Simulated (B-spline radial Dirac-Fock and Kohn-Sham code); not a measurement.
**Ionisation of each subshell: No⁴²⁺**

System: nobelium as No⁴²⁺, [Kr] 4d10 4f14; nuclear rms radius 5.8989 fm (A = 259).

Model: Dirac-Fock energy differences between relaxed states, corrected for Breit and QED terms. Program: a radial B-spline solver. The model has no electron correlation. Energies are counted from the vacuum level.

All terms are in eV, carry their sign (relaxation lowers the binding energy) and add up to the binding energy; ⟨r⟩ is the mean radius of the orbital in the initial state.

```
subshell  −ε (Koopmans)  relaxation    Breit  self-energy  vacuum polarisation  binding energy  ⟨r⟩ (bohr)
      1s       151967.4      -93.22  -691.95      -527.63               155.32        150809.9       0.012
      2s        31014.4      -47.93   -91.59       -93.37                27.07         30808.6       0.048
   2p1/2        30055.9      -54.42  -151.94       -13.86                 4.73         29840.4       0.038
   2p3/2        23556.2      -46.16   -73.79        -8.87                -0.70         23426.7       0.050
      3s         9271.9      -20.82   -19.77       -22.13                 6.50          9215.6       0.125
   3p1/2         8832.6      -22.56   -32.63        -4.00                 1.29          8774.7       0.117
   3p3/2         7274.4      -18.42   -15.16        -2.60                -0.20          7238.1       0.137
   3d3/2         6602.4      -22.08   -14.39         1.08                -0.23          6566.8       0.118
   3d5/2         6309.0      -20.78    -9.85         0.37                -0.21          6278.5       0.124
      4s         3577.9       -4.53    -5.63        -6.35                 1.88          3563.3       0.267
   4p1/2         3372.0       -4.81    -8.98        -1.12                 0.38          3357.5       0.264
   4p3/2         2927.8       -3.39    -3.92        -0.74                -0.06          2919.7       0.299
   4d3/2         2606.2       -3.84    -3.41         0.26                -0.06          2599.2       0.290
   4d5/2         2526.3       -3.43    -2.22         0.08                -0.06          2520.7       0.300
   4f5/2         2107.7       -4.40    -1.22         0.25                -0.04          2102.3       0.279
   4f7/2         2084.9       -4.15    -0.65         0.17                -0.04          2080.3       0.283
```

For the deepest level, K (1s), the Breit terms make up -0.459 % of the binding energy, QED -0.247 % and orbital relaxation -0.062 %.

Spin-orbit splittings: 2p 6413.7 eV, 3p 1536.7 eV, 3d 288.3 eV, 4p 437.8 eV, 4d 78.49 eV, 4f 22.01 eV.

Going to the tabulated ground configuration of the next ion removes an electron from N7 (4f7/2), computed at 2080.3 eV. NIST lists 1920 ± 100 eV as the ionisation energy of this species (theoretical), -160.28 eV from the computed value.
